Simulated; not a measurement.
Gas-phase electronic energies from the program, PBE0-D4/def2-TZVP geometries. CCSD(T)/CBS is the MP2 limit (def2-TZVPP, def2-QZVPP) plus CCSD(T) − MP2 in def2-TZVPP, frozen cores. This one scheme is used for every species. Functionals use def2-TZVPP. B3LYP here is the variant with VWN-RPA as its local correlation; programs differ in this. For Ga, Se outer-core shells are correlated without core-valence functions, which leaves a few kJ/mol of doubt a bond. Scalar relativity is left out up to krypton. Each species was taken in one conformer, which may not be the lowest.

Reaction (cleavage of the Ga–B bond): `C[BH][Ga]([CH3])[F]` + H₂Se → `[CH3][Ga]([F])[SeH]` + `BC`

```csv
level,ΔE (kcal/mol),difference from CCSD(T)/CBS
B3LYP-D4,-28.8,0.3
ωB97M-V,-28.9,0.2
PBE,-27.1,2.0
PBE0,-28.6,0.5
HF/def2-TZVPP,-33.1,-4.0
SCS-MP2/def2-TZVPP,-30.7,-1.6
CCSD(T)/def2-TZVPP,-29.2,-0.1
MP2/def2-QZVPP,-31.2,-2.1
MP2/CBS(def2),-31.1,-2.0
CCSD/CBS(def2),-29.1,0.0
CCSD(T)/CBS,-29.1,0
```

Largest T1 diagnostic among the species: 0.013.

From PBE to PBE0 (25 % exact exchange), in def2-TZVPP and without D4, ΔE moves by −1.6 kcal/mol. In def2-TZVPP, CCSD(T) changes the Hartree–Fock value by +3.9 kcal/mol (the triples alone add +0.1 kcal/mol) and MP2 changes it by +1.9 kcal/mol.

CCSD(T)/CBS has its own doubt, a few kJ/mol and more with outer-core shells, so smaller differences from it don't rank the levels.

Wall times of runs on species here (3 to 12 atoms): PBE0-D4/def2-TZVPP single point (4 runs), 0.56 to 5.5 s each on 2 to 4 threads; PBE0-D4/def2-TZVP vibrational analysis (3 runs), 4.5 to 85 s each on 2 threads, plus one NVIDIA H100 GPU for one of the runs. They ran on AMD EPYC 7R13 or Arm Neoverse V1 (where recorded). Some hosts and some GPUs were shared, and the program was a development build.
